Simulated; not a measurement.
Basis sets compared for Cr(SH)2 (CrH2S2). The state is a quintet with charge 0. Geometry PBE-D4/def2-TZVP. The program on 4 threads of Arm Neoverse V1 on a shared host; times are rough, and most runs start from earlier orbitals.

```xyz
5

Cr   -0.001   -0.001   -0.002
S     1.095    1.767   -0.870
H     0.669    1.557   -2.143
S    -1.097   -1.767    0.872
H    -0.666   -1.556    2.143
```

The 6-31G sets use Cartesian d functions. At PBE-D4/def2-SVP, PBE-D4/def2-TZVP, PBE0-D4/def2-SVP, PBE0-D4/def2-TZVP the charge 0 quintet is spin-contaminated (final ⟨S²⟩ up to 6.18, 6.00 for a pure state).

Binding counts from free atoms (Cr septet, S triplet, H doublet) in the same basis, without a counterpoise term.

```tsv
level	functions	energy (Eh)	HOMO (eV)	LUMO (eV)	binding per atom (eV)	wall time
HF/STO-3G	38	-1819.9739	-6.11	7.19	3.10	0.25 s
HF/6-31G	59	-1839.4221	-10.22	0.34	1.58	0.55 s
PBE-D4/def2-SVP	77	-1841.1470	-5.49	-4.46	2.74	1.5 s
PBE0-D4/def2-SVP	77	-1841.2317	-7.05	-3.68	2.59	2.1 s
```

Task: Estimate the rows for PBE-D4/def2-TZVP, PBE0-D4/def2-TZVP.

Result: 
```csv
level,functions,energy (Eh),HOMO (eV),LUMO (eV),binding per atom (eV),wall time
PBE-D4/def2-TZVP,131,-1841.5773,-5.66,-4.65,2.74,2 s
PBE0-D4/def2-TZVP,131,-1841.6555,-7.28,-3.71,2.61,4.1 s
```
